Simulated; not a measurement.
Reaction (cleavage of the Ge–Si bond): `BO[SiH2][GeH2][F]` + `[CH3][Zn][TeH]` → `[CH3][Zn][Te][GeH2][F]` + `BO[SiH3]`

Calculated with an electronic-structure code (gas phase, PBE0-D4/def2-TZVP geometries, no zero-point term in ΔE). CCSD(T)/CBS is the MP2 limit (def2-TZVPP, def2-QZVPP) plus CCSD(T) − MP2 in def2-TZVPP, frozen cores. DFT in def2-TZVPP. B3LYP here is the variant with VWN-RPA as its local correlation; programs differ in this. Elements past krypton have def2 core potentials. For Ge, Te outer-core shells are correlated without core-valence functions, which leaves a few kJ/mol of doubt a bond. Scalar relativity is left out up to krypton. One conformer a species, not always the lowest.

`BO[SiH2][GeH2][F]`:

Cartesian coordinates in Å:
```
B 1.075 0.313 -2.076
O 0.754 -0.514 -1.058
Si -0.651 -0.713 -0.203
Ge -0.306 0.170 1.991
F 0.042 1.870 1.751
H 0.238 1.040 -2.544
H 2.199 0.284 -2.486
H -0.940 -2.167 -0.129
H -1.774 -0.004 -0.871
H 0.916 -0.399 2.730
H -1.552 0.122 2.895
```

`[CH3][Zn][TeH]`:

Cartesian coordinates in Å:
```
C -0.200 0.831 1.104
Zn -0.220 -0.448 -0.359
Te -0.250 -2.089 -2.236
H -0.221 0.314 2.066
H 0.705 1.441 1.059
H -1.066 1.494 1.046
H 1.253 -1.543 -2.681
```

`[CH3][Zn][Te][GeH2][F]`:

Cartesian coordinates in Å:
```
C 0.949 0.248 -2.200
Zn -0.126 0.710 -0.647
Te -1.656 1.719 1.113
Ge -0.895 -0.383 2.261
F 0.175 -1.069 1.003
H 0.378 0.372 -3.122
H 1.836 0.883 -2.255
H 1.269 -0.792 -2.120
H 0.025 -0.214 3.481
H -1.954 -1.474 2.485
```

`BO[SiH3]`:

Cartesian coordinates in Å:
```
B 0.868 -0.569 -1.169
O 0.273 0.450 -0.520
Si -0.650 0.510 0.856
H 0.767 -1.692 -0.747
H 1.488 -0.319 -2.164
H -0.812 -0.853 1.423
H -1.970 1.079 0.495
H 0.035 1.395 1.827
```

CCSD(T)/CBS gives -86.6 kJ/mol.

Problem. Another level gave -80.8 kJ/mol. Which?
A. CCSD/def2-TZVPP
B. MP2/def2-TZVPP
C. B3LYP/def2-TZVPP
D. ωB97M-V/def2-TZVPP

Solution. A. CCSD/def2-TZVPP -80.8, B3LYP -73.6, ωB97M-V -86.1, MP2/def2-TZVPP -93.4 kJ/mol.

Largest T1 diagnostic among the species: 0.013.

The D4 term adds −4.5 kJ/mol with B3LYP and −2.2 kJ/mol with PBE0; it sums over pairs of atoms, weighted by their polarisabilities, and B3LYP, whose exchange is more repulsive, gets the larger term. From PBE to PBE0 (25 % exact exchange), in def2-TZVPP and without D4, ΔE moves by −5.9 kJ/mol.

CCSD(T)/CBS has its own doubt, a few kJ/mol and more with outer-core shells, so smaller differences from it don't rank the levels.

Wall-clock times of runs on species here (7 to 11 atoms): PBE0-D4/def2-TZVPP single point (4 runs), 1 to 4.6 s each on 2 to 4 threads, plus one NVIDIA H100 GPU for one of the runs; wB97M-V/def2-TZVPP single point (4 runs), 3.1 to 17 s each on 2 to 4 threads, plus one NVIDIA H100 GPU for one of the runs; MP2/def2-QZVPP single point (2 runs), 4.2 to 35 s each on 4 threads; CCSD(T)/def2-TZVPP single point (2 runs), 11 s to 6.1 min each on 4 threads. They ran on various AMD EPYC and Arm Neoverse processors. The hosts and some GPUs were shared with other jobs. The program was a development build.
